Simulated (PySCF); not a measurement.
Values are calculated unless marked as measured or tabulated.
# Si2GeH7O2

Si2GeH7O2 is a small molecule (built as: Si site whose three back bonds go to OSiH3, OGeH3, H), neutral, doublet. The structure, one conformer, was relaxed in the gas phase by PBE0-D3(BJ)/def2-SVP. No frequency run checks that it is a minimum.

SMILES: [SiH3]O[SiH][O][GeH3]

```tsv
atom	x (Å)	y (Å)	z (Å)
Si1	0.205	1.602	0.859
O2	0.792	1.097	-0.613
Si3	0.526	0.421	-2.102
O4	-0.123	0.303	1.827
Ge5	-0.858	-1.306	1.587
H6	1.297	2.389	1.523
H7	1.842	0.168	-2.754
H8	-0.286	1.339	-2.955
H9	-0.208	-0.874	-1.955
H10	-2.106	-1.145	0.699
H11	-1.224	-1.807	2.990
H12	0.180	-2.216	0.911
```

EPR values by unrestricted B3LYP, IGLO-III on O Si, def2-TZVP-core on Ge, pcH-1 on H (-core: s and p functions uncontracted, three tight s functions added).

Task: Predict g and the largest hyperfine couplings. Where does the spin sit?

Result: g = 2.0006, 2.0015, 2.0024. The spin sits on Si1 (79 %, bonded to 2 O + 1 H) by Mulliken populations.
```tsv
atom	isotope	isotropic (MHz)	dipolar, principal values (MHz)
Si1	29Si	-768.3	-125.6, 61.2, 64.4
H6	1H	232.0	-5.3, -1.4, 6.7
O4	17O	-32.3	-29.0, 13.9, 15.1
O2	17O	-31.1	-25.8, 12.4, 13.4
H7	1H	3.8	-1.1, -0.8, 1.9
H12	1H	2.9	-1.0, -1.0, 2.0
```

Task: How do the isotropic couplings move with BHandHLYP?

Result: Si1 -768.3 to -799.8 MHz, H6 232.0 to 231.2 MHz, O4 -32.3 to -36.9 MHz, O2 -31.1 to -35.3 MHz.

Hyperfine couplings lack scalar relativity, which matters from Cu on.

Time and hardware: of two timed runs behind this (inputs of 12 atoms), the shorter took 2.8 min of wall time and the longer 3.1 min, on one thread of Intel Xeon Platinum 8259CL. The hosts were shared with other jobs, which can slow a run.
